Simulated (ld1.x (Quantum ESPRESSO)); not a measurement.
# PBE ultrasoft dataset for Zr (Z = 40), scalar-relativistic all-electron reference.

Input for ld1.x (Quantum ESPRESSO) 7.5:

```
&input
   title='Zr', zed=40., rel=1, dft='PBE', iswitch=3,
   config='[Kr] 4d2 5s2 5p0',
   nld=3, rlderiv=2.00, eminld=-6.0, emaxld=5.0, deld=0.02
 /
 &inputp
   pseudotype=3, tm=.true., lloc=-2, rcloc=1.65,
   nlcc=.true., new_core_ps=.true., rcore=1.10,
   which_augfun='PSQ', rmatch_augfun_nc=.true.,
   file_pseudopw='Zr.UPF', file_wfcaegen='ae.wfc', file_wfcncgen='nc.wfc', file_beta='beta', file_chi='chi', file_wfcusgen='us.wfc'
 /
6
4S  1  0   2.00   0.00  1.55  1.70  0.0
5S  2  0   2.00   0.00  1.55  1.70  0.0
4P  2  1   6.00   0.00  1.80  1.85  0.0
5P  3  1   0.00   0.00  1.80  1.85  0.0
4D  3  2   2.00   0.00  1.45  1.65  0.0
4D  3  2   0.00   2.60  1.45  1.65  0.0
 &test
   configts(1)='4s2 4p6 4d2 5s2 5p0'
 /
```

Command:

```bash
ld1.x < Zr.in > Zr.out
```

Output (shortened: banner, matrices, multipoles, cross overlaps and the repeated all-electron block are left out):

```
Program LD1 v.7.5
     --------------------------- All-electron run ----------------------------

     Zr
     scalar relativistic calculation

     atomic number is 40.00
     dft =PBE   lsd =0 sic =0 latt =0  beta=0.20 tr2=1.0E-14
     Exchange-correlation= PBE
                           (   1   4   3   4   0   0   0)
     mesh =1225 r(mesh) = 100.59681 a.u. xmin = -7.00 dx = 0.01250
     1 Ry =  13.60569312 eV, c = 137.03599908

     n l     nl                  e(Ry)          e(Ha)          e(eV)
     1 0     1S 1( 2.00)     -1310.1237      -655.0619    -17825.1411
     2 0     2S 1( 2.00)      -181.5303       -90.7651     -2469.8452
     2 1     2P 1( 6.00)      -161.8775       -80.9388     -2202.4559
     3 0     3S 1( 2.00)       -29.7501       -14.8750      -404.7707
     3 1     3P 1( 6.00)       -23.3474       -11.6737      -317.6579
     4 0     4S 1( 2.00)        -4.0060        -2.0030       -54.5045
     4 1     4P 1( 6.00)        -2.3859        -1.1929       -32.4614
     3 2     3D 1(10.00)       -12.8408        -6.4204      -174.7080
     4 2     4D 1( 2.00)        -0.2645        -0.1323        -3.5989
     5 0     5S 1( 2.00)        -0.3263        -0.1631        -4.4392
     5 1     5P 1( 0.00)        -0.1080        -0.0540        -1.4693

     final scf error:  3.8E-15 reached in  25 iterations

     Etot =   -7197.066779 Ry,   -3598.533389 Ha,  -97921.081979 eV

     Ekin =    7400.180090 Ry,    3700.090045 Ha,  100684.579354 eV
     Encl =  -17329.433663 Ry,   -8664.716831 Ha, -235778.956414 eV
     Eh   =    2959.970718 Ry,    1479.985359 Ha,   40272.453242 eV
     Exc  =    -227.783923 Ry,    -113.891962 Ha,   -3099.158161 eV

     normalization and overlap integrals

     s(1S/1S) =  1.000000  <r> =   0.0371  <r2> =    0.0019  r(max) =   0.0241
     s(2S/2S) =  1.000000  <r> =   0.1626  <r2> =    0.0312  r(max) =   0.1368
     s(2P/2P) =  1.000000  <r> =   0.1417  <r2> =    0.0245  r(max) =   0.1093
     s(3S/3S) =  1.000000  <r> =   0.4585  <r2> =    0.2410  r(max) =   0.4060
     s(3P/3P) =  1.000000  <r> =   0.4621  <r2> =    0.2489  r(max) =   0.4010
     s(4S/4S) =  1.000000  <r> =   1.2129  <r2> =    1.6687  r(max) =   1.0764
     s(4P/4P) =  1.000000  <r> =   1.3687  <r2> =    2.1516  r(max) =   1.1748
     s(3D/3D) =  1.000000  <r> =   0.4525  <r2> =    0.2477  r(max) =   0.3495
     s(4D/4D) =  1.000000  <r> =   2.2977  <r2> =    6.6283  r(max) =   1.5859
     s(5S/5S) =  1.000000  <r> =   3.7281  <r2> =   15.8828  r(max) =   3.1538
     s(5P/5P) =  1.000000  <r> =   5.1644  <r2> =   31.0604  r(max) =   4.1521

     ------------------------ End of All-electron run ------------------------

     --------------------- Generating US pseudopotential ---------------------

      Generating local potential from pseudized AE potential:
      Matching radius rcloc =   1.6500
      Enforcing V''(0)=0 (lloc=-2)

      Local pseudo, rcloc= 1.667 Estimated cut-off energy=    11.32 Ry

      Computing core charge for nlcc:

       r > 1.10 : true rho core
      Core charge pseudized with two Bessel functions
      Integrated core pseudo-charge :   4.72
      Wfc-us  4S rcutus= 1.709  Estimated cut-off energy=    18.07 Ry
      Wfc-us  5S rcutus= 1.709  Estimated cut-off energy=    34.53 Ry
      Wfc-us  4P rcutus= 1.842  Estimated cut-off energy=    24.31 Ry
      Wfc-us  5P rcutus= 1.842  Estimated cut-off energy=    40.65 Ry
      Wfc-us  4D rcutus= 1.667  Estimated cut-off energy=    40.04 Ry
      Wfc-us  4D rcutus= 1.667  Estimated cut-off energy=    50.22 Ry

     Q pseudized with Bessel functions
     Expected ecutrho=     197.2506 due to l1=  2   l2=  2

     ------------------- End of pseudopotential generation -------------------

     Computing logarithmic derivative in   1.99849
     Computing logarithmic derivative in   1.99849
     Computing the partial wave expansion
     R is outside the sphere for l=    0 j= 0.00
     R is outside the sphere for l=    0 j= 0.00
     R is outside the sphere for l=    1 j= 0.00
     R is outside the sphere for l=    1 j= 0.00
     R is outside the sphere for l=    2 j= 0.00
     R is outside the sphere for l=    2 j= 0.00

     ---------------------- Testing the pseudopotential ----------------------

     Zr
     scalar relativistic calculation

     atomic number is 40.00   valence charge is 12.00
     dft =PBE   lsd =0 sic =0 latt =0  beta=0.20 tr2=1.0E-14
     mesh =1225 r(mesh) = 100.59681 xmin = -7.00 dx = 0.01250

     n l     nl             e AE (Ry)        e PS (Ry)    De AE-PS (Ry)
     1 0     4S   1( 2.00)       -4.00601       -4.00597       -0.00004
     2 1     4P   1( 6.00)       -2.38587       -2.38584       -0.00004
     3 2     4D   1( 2.00)       -0.26451       -0.26450       -0.00002
     2 0     5S   1( 2.00)       -0.32628       -0.32627       -0.00001
     3 1     5P   1( 0.00)       -0.10799       -0.10799       -0.00000

     eps = 7.9E-15  iter =  4

     Etot =   -7197.066779 Ry,   -3598.533389 Ha,  -97921.081979 eV
     Etotps =  -103.894778 Ry,     -51.947389 Ha,   -1413.560464 eV

     Ekin =      34.928331 Ry,      17.464165 Ha,     475.224150 eV
     Encl =    -181.814363 Ry,     -90.907181 Ha,   -2473.710423 eV
     Ehrt =      74.037527 Ry,      37.018763 Ha,    1007.331867 eV
     Ecxc =     -22.302065 Ry,     -11.151033 Ha,    -303.435056 eV
     (Ecc =      -9.216380 Ry,      -4.608190 Ha,    -125.395241 eV)
     Epseu=      -8.744207 Ry,      -4.372104 Ha,    -118.971002 eV

     ---------------------- End of pseudopotential test ----------------------
```

Generation and configuration tests took about 1.9 s on one core of a shared server CPU.
